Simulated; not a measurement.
Input:
A basis named .json is the Basis Set Exchange file of that set.

Input:
```yaml
crystal:
  periodic: [false, false, false]
  atoms:
    - {symbol: Cd, position_ang: [0.29017189, 0.00121112, -0.04132036]}
    - {symbol: F, position_ang: [-0.94757699, 1.37515812, -1.06981703]}
    - {symbol: F, position_ang: [-0.60000641, -1.38161743, 1.29019226]}
basis:
  gaussian:
    orbitals: def2-QZVPP.json
    fitting: {mean_field: def2-universal-jkfit, correlation: def2-QZVPP-RIFIT.json}
total_charge: -1
magnetization: {spin_polarized: true, initial_magnetization: 1}
correlation: {method: mp2, electrons: outside_noble_gas}
```

What final total energy does it print?

-366.95770 Eh (RI-MP2/def2-QZVPP). The basis has 202 functions.

The spin state was set by rule; other spins were not relaxed.
